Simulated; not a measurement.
Ge II, 31 electrons, occupied as [Ar] 3d10 4s2 4p1 (the NIST ground configuration). Method: scalar-relativistic Kohn-Sham, PBE, spin-unpolarised, spherical densities, finite nucleus; Fermi nuclear charge, rms radius 4.0742 fm; computed with a radial shooting solver on a logarithmic mesh with Libxc functionals.

X-ray form factor f0, the Fourier transform of the density (f0(0) = 31):

| sin(theta)/lambda (1/angstrom) | f0 (electrons) |
|---|---|
| 0.05 | 30.499 |
| 0.1 | 29.184 |
| 0.15 | 27.445 |
| 0.2 | 25.602 |
| 0.25 | 23.811 |
| 0.3 | 22.114 |
| 0.4 | 18.980 |
| 0.5 | 16.177 |
| 0.6 | 13.753 |
| 0.8 | 10.174 |
| 1 | 8.051 |
| 1.25 | 6.620 |
| 1.5 | 5.768 |
| 2 | 4.435 |

Timing: the run behind this took 0.08 s on one thread (processor not recorded).
